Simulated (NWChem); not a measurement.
```tsv
	SMILES	formula	geometry optimised at
A	C[C@@H](Cl)Br	C2H4BrCl	PBE0/def2-SVP
B	c1csc2ccsc12	C6H4S2	B3LYP/6-31G* (spherical d)
C	[SiH3][Ge][I]	GeSiH3I, singlet	PBE0/def2-SVP
D	[I][Pb][Br]	PbIBr, singlet	PBE-D3(BJ)/def2-SVP
```

### Question
Rank by dipole moment, lowest first, as NWChem gives it at M06-L/def2-SVP; def2 core potentials past Kr.

### Answer
B (0.00 D), C (0.97 D), A (2.00 D), D (4.23 D)
